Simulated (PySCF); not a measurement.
Ground-state electric properties of a mixed set of molecules.

All values: CAM-B3LYP/def2-SVPD (PySCF) at GFN2-xTB geometries, gas phase, one conformer each. Core orbitals are frozen in the response; Δα² is half the sum of the squared differences of the principal polarisabilities.

(1) Rank by polarisability anisotropy Δα, highest first.
A. tetraphosphorus trisulfide (`s1p2sp3p1p3s2`)
B. `FC(F)(F)C1=NN=CO1`
C. TMS-CClF2, `C[Si](C)(C)C(F)(F)Cl`
D. `[CH3:1][S:2][c:3]1[cH:4][cH:5][s:6][cH:7]1` with C1–S2–C3–C4 -179°
E. `[CH3:1][CH:2]([CH3:3])[C:4](=[O:5])[Cl:6]` with C1–C2–C4–O5 107°
F. 4-picoline N-oxide, `Cc1cc[n+]([O-])cc1`

(2) Rank by dipole moment, highest first.
A. `FC(F)(F)c1nnco1`
B. `Cc1cc[n+]([O-])cc1` (4-picoline N-oxide)
C. `[CH2:1]=[CH:2][C:3]([NH2:4])=[O:5]` with C1–C2–C3–N4 180°
D. `[CH3:1][S:2][c:3]1[cH:4][cH:5][s:6][cH:7]1` with C1–S2–C3–C4 -179°
E. tetraphosphorus trisulfide (`S1P2SP3P1P3S2`)
F. `[CH3:1][C@H:2]([OH:3])[C:4]#[N:5]` with C1–C2–O3–H -61°

(3) Rank by mean static polarisability, highest first.
A. `CC(C)C(=O)Cl`
B. `S(c1ccsc1)C`
C. `s1p2sp3p1p3s2`
D. `C[Si](C)(C)C(F)(F)Cl`
E. `C[C@H](O)C#N`
F. `CC1=CC=[N+]([O-])C=C1`

## Answers

(1) F (9.19 Å³), D (8.19 Å³), B (3.46 Å³), E (2.94 Å³), C (1.96 Å³), A (1.71 Å³).

(2) B (5.08 D), C (3.75 D), F (3.34 D), A (3.11 D), D (0.98 D), E (0.43 D).

(3) C (21.42 Å³), B (14.26 Å³), D (13.34 Å³), F (12.56 Å³), A (9.71 Å³), E (6.63 Å³).

All values together:

```tsv
SMILES	formula	μ (D)	HOMO (eV)	LUMO (eV)	α (Å³)	Δα (Å³)	electrons	α per electron (Å³)
s1p2sp3p1p3s2	P4S3	0.43	-8.55	-1.32	21.42	1.71	108	0.198
C[C@H](O)C#N	C3H5NO	3.34	-10.54	0.69	6.63	2.03	38	0.175
CSc1ccsc1	C5H6S2	0.98	-7.24	0.61	14.26	8.19	68	0.210
Cc1cc[n+]([O-])cc1	C6H7NO	5.08	-7.40	-0.13	12.56	9.19	58	0.217
C=CC(N)=O	C3H5NO	3.75	-9.03	-0.04	7.31	4.35	38	0.192
FC(F)(F)c1nnco1	C3HF3N2O	3.11	-10.25	-0.57	7.56	3.46	68	0.111
C[Si](C)(C)C(F)(F)Cl	C4H9ClF2Si	3.23	-9.89	0.93	13.34	1.96	82	0.163
CC(C)C(=O)Cl	C4H7ClO	3.04	-9.91	0.07	9.71	2.94	56	0.173
```

Conformers: `[CH3:1][C@H:2]([OH:3])[C:4]#[N:5]` with C1–C2–O3–H -61°; `[CH3:1][S:2][c:3]1[cH:4][cH:5][s:6][cH:7]1` with C1–S2–C3–C4 -179°; `[CH2:1]=[CH:2][C:3]([NH2:4])=[O:5]` with C1–C2–C3–N4 180°; `[CH3:1][CH:2]([CH3:3])[C:4](=[O:5])[Cl:6]` with C1–C2–C4–O5 107°.

**Question.** How closely does the mean polarisability follow the number of electrons in this set?

**Answer.** The correlation coefficient is 0.89; α per electron runs from 0.111 to 0.217 Å³.

Timing: 8 timed runs behind this (TDDFT CAM-B3LYP/def2-SVPD; inputs of 7 to 17 atoms) took 11 to 50 s of wall time each (median 31 s), on one thread of Arm Neoverse V2 or Intel Xeon 6975P-C (where recorded). Some hosts were shared with other jobs, which can slow a run.
